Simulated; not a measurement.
Geometry optimisation, RKS B3LYP-D4/def2-SVP.

input.yaml

```yaml
crystal:
  periodic: [false, false, false]
  atoms:
    - { symbol: B, position_ang: [-0.037157, -0.418539, -0.156228] }
    - { symbol: H, position_ang: [0.030299, -0.586502, 1.033751] }
    - { symbol: O, position_ang: [1.078651, -0.384206, -0.923651] }
    - { symbol: H, position_ang: [1.897897, -0.46994, -0.422725] }
    - { symbol: O, position_ang: [-1.230282, -0.304859, -0.783131] }
    - { symbol: H, position_ang: [-1.988653, -0.327744, -0.190053] }
    - { symbol: Br, position_ang: [0.076368, 2.591335, 1.063438] }
    - { symbol: H, position_ang: [0.108876, 1.186555, 1.591398] }
basis:
  gaussian: { orbitals: def2-SVP }
hamiltonian:
  xc: b3lyp
  dispersion: d4
relax:
  f_tol: 0.03
  max_steps: 50
```

Run as:

```bash
$ dft run input.yaml --threads 2 --pin off --max-ram 3072MiB --backend cpu --events-out ev --progress --plain --runs-dir out
```

Task: Where does it end, and by what steps?

Result: The forces met the threshold. The force dipped under the threshold on the way, but the program's further checks kept it going. After 13 steps the energy has fallen by 0.126 eV; Br7 moved furthest, 0.61 Å.

| step | energy less start (eV) | largest force component (eV/Å) | accepted |
| --- | --- | --- | --- |
| 0 | 0.0000 | 1.386 | yes |
| 1 | -0.1009 | 0.346 | yes |
| 2 | -0.1133 | 0.166 | yes |
| 3 | -0.1162 | 0.053 | yes |
| 4 | -0.1179 | 0.028 | yes |
| 5 | -0.1190 | 0.045 | yes |
| 6 | -0.1194 | 0.045 | yes |
| 7 | -0.1147 | 0.678 | no |
| 8 | -0.1224 | 0.133 | yes |
| 9 | -0.1231 | 0.314 | yes |
| 10 | -0.1259 | 0.011 | yes |
| 11 | -0.1261 | 0.011 | yes |
| 12 | -0.1260 | 0.090 | no |
| 13 | -0.1263 | 0.024 | yes |

```xyz
8
Properties=species:S:1:pos:R:3
B -0.032 -0.509 -0.232
H 0.053 -0.429 0.983
O 1.073 -0.622 -1.007
H 1.897 -0.622 -0.509
O -1.236 -0.500 -0.853
H -1.983 -0.413 -0.252
Br 0.065 2.905 1.589
H 0.100 1.476 1.493
```

The run took 88 s on 2 threads of AMD EPYC 7571, with other jobs on the host, peak memory 0.22 GiB.
